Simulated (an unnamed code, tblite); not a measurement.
Cost and result up the ladder for Sn12GeH20, an alloyed cluster cut from the lattice of tin (1 Ge, core) (33 atoms). Total charge 0; singlet. Geometry: PBE-D4/def2-SVP.

```xyz
33

Sn   -1.933   -1.441   -3.421
Sn    3.856   -0.619    2.274
Sn   -0.248   -2.945    0.536
Sn    1.806    0.560   -1.687
Sn   -1.929    2.808   -1.709
Sn   -0.275    1.423    2.078
Sn   -4.115   -0.534    0.532
Sn    4.276    0.248   -0.366
Sn    0.447   -1.891   -1.980
Sn   -3.461    0.465   -2.019
Sn    2.101    1.152    3.570
Sn   -1.716   -0.994    1.938
Ge    0.282    2.269   -0.365
H    -2.823   -2.922   -3.606
H    -1.570   -0.853   -5.015
H     5.360   -0.750    3.135
H     3.135   -2.198    2.240
H    -1.238   -4.358    0.313
H     1.160   -3.435    1.426
H     2.079    1.222   -3.277
H    -1.514    3.466   -3.263
H    -2.842    4.015   -0.856
H    -1.297    2.622    2.827
H    -5.034   -2.003    0.396
H    -5.100    0.616    1.383
H     5.287   -0.870   -1.231
H     5.104    1.775   -0.332
H     1.468   -3.016   -2.835
H    -4.915    0.833   -2.907
H     1.744    0.603    5.179
H     2.868    2.704    3.711
H    -2.059   -1.554    3.552
H     1.096    3.601   -0.221
```

The unnamed code on 2 threads of AMD EPYC 7R13 on a shared host and a share (18 GiB) of an NVIDIA H100 80GB HBM3; xTB runs through tblite on one thread. Times are rough, summed over both states, and most runs start from the orbitals of an earlier one. PBE0-D4/def2-TZVP serves as the yardstick here, not as an exact answer. The other state is a triplet.

In the def2 sets Sn takes a core potential; there is no spin–orbit coupling. The xTB rows come from tblite. Single mean-field runs in def2-TZVP are fitted with def2-universal-jkfit. HOMO above LUMO, or a gap near zero within one spin, warns that the state may not be the lowest or that an electron is smeared out.

xTB has no spin-polarisation term.

```
                          level  functions  wall time  vertical triplet (eV)  difference from PBE0-D4/def2-TZVP (eV)                                  remarks
                       GFN1-xTB        157          –                   2.28                                   -1.58                                        –
                       GFN2-xTB        137          –                   1.58                                   -2.29                                        –
               PBE-D4/def2-TZVP        768       34 s                   3.37                                   -0.49  gap within one spin near zero (triplet)
PBE0-D4/def2-TZVP (with forces)        768       59 s                   3.86                                    0.00                                        –
```

Wall times with 33 atoms in the input: PBE-D4/def2-TZVP single point in the unnamed code (2 runs), 9 to 25 s each on one NVIDIA H100 GPU, with 2 threads; PBE0-D4/def2-TZVP single point in the unnamed code (2 runs), 18 to 41 s each on one NVIDIA H100 GPU, with 2 threads. They ran on 2 threads of AMD EPYC 7R13, plus one NVIDIA H100 GPU. The machines and some GPUs were shared, and the unnamed code was a development build.
